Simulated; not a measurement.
Program: an electronic-structure code. Geometries: PBE0-D4/def2-TZVP. ΔE: electronic, gas phase. CCSD(T)/CBS is the MP2 limit (def2-TZVPP, def2-QZVPP) plus CCSD(T) − MP2 in def2-TZVPP, frozen cores. DFT in def2-TZVPP. For Ga outer-core shells are correlated without core-valence functions, which leaves a few kJ/mol of doubt a bond. Scalar relativity is left out up to krypton. Each species was taken in one conformer, which may not be the lowest.

Reaction (substitution at a C–C bond): `CC(C)(O)F` + `[OH][Ga]([F])[F]` → `C[O][Ga]([F])[F]` + `CC(O)F`

Question: Is it downhill or uphill in electronic energy at CCSD(T)/CBS, and by how much? (Best estimate.)

Answer: Computed: Uphill: ΔE = +85.0 kJ/mol.

Question: What do these levels give: r2SCAN-D4, B97M-V, PBE, r2SCANh, SCS-MP2/def2-TZVPP, CCSD/CBS(def2)? (Best estimate.)

Answer: Computed: r2SCAN-D4 82.7, B97M-V 83.3, PBE 75.6, r2SCANh 82.8, SCS-MP2/def2-TZVPP 81.1, CCSD/CBS(def2) 83.5 kJ/mol.

Largest T1 diagnostic among the species: 0.015.

Leaving LDA and LC-ωPBE aside and taking each functional with its dispersion term where it has one, the values, not all of them listed here, spread over 13.6 kJ/mol, from BLYP-D4 to PBE-QIDH. LDA lies +10.7 kJ/mol from PBE without D4. From BLYP to BHLYP (50 % exact exchange), in def2-TZVPP and without D4, ΔE moves by +7.3 kJ/mol. At CCSD(T), def2-SVP lies −7.4 kJ/mol from the extrapolated value and def2-TZVPP −2.4 kJ/mol.

Wall times of runs on species here (5 to 12 atoms): BLYP-D4/def2-TZVPP single point (4 runs), 0.9 to 8 s each; r2SCAN-D4/def2-TZVPP single point (4 runs), 2.3 to 15 s each; MP2/def2-QZVPP single point (4 runs), 6.5 to 53 s each; PBE0-D4/def2-TZVP vibrational analysis (4 runs), 33 s to 5.2 min each. They ran on 2 to 4 threads of Arm Neoverse V1 or Intel Xeon at 2.5 GHz (where recorded). Some hosts were shared, so the times are rough. The program was a development build.
